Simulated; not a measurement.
Polarisabilities and homonuclear dispersion coefficients (atomic units). All-electron calculation, scalar-relativistic Kohn-Sham, PBE, spin-polarised, spherical densities, finite nucleus; open shells are filled with parallel spins first (spin-orbit coupling, left out, can overturn this in heavy ions); Fermi nuclear charge, rms radius of each element as measured or else 0.836 A^(1/3) + 0.57 fm. Program: a radial shooting solver on a logarithmic mesh with Libxc functionals. Response by self-consistent Sternheimer equations with the Hartree and adiabatic LDA kernel, the relativistic mass of each level held fixed and spin-orbit coupling left out. For heavy and open-shell atoms this level of theory can miss by tens of per cent. "Uncoupled" leaves out the induced potential. Quadrupole and octupole values are given only where no p, d or f shell is open.

species      configuration  alpha1 (bohr^3)  alpha1, uncoupled  alpha2 (bohr^5)  alpha3 (bohr^7)     C6     C8  recommended alpha1
Cd+          [Kr] 4d10 5s1            21.99              34.75            111.8             1226  131.0   3761                   -
Cm        [Rn] 5f7 6d1 7s2            135.4              260.6                -                -   2053      -          144 +/- 25
Xe2+     [Kr] 4d10 5s2 5p4            12.78              21.40                -                -  91.87      -                   -
He                    [He]            1.593              1.731            3.416            17.69  1.743  19.87   1.38375 +/- 2e-05
Rb+                   [Kr]            9.471              14.84            38.74            340.8  57.56   1284                   -
Pa+           [Rn] 5f2 7s2            85.81              177.3                -                -   1150      -                   -

Recommended values: Schwerdtfeger and Nagle, table of static dipole polarisabilities (2023 update), measured or computed.

Cost: 6 timed runs behind this needed 0.15 to 3.7 s of wall time each (median 2 s), on one thread (processor not recorded).
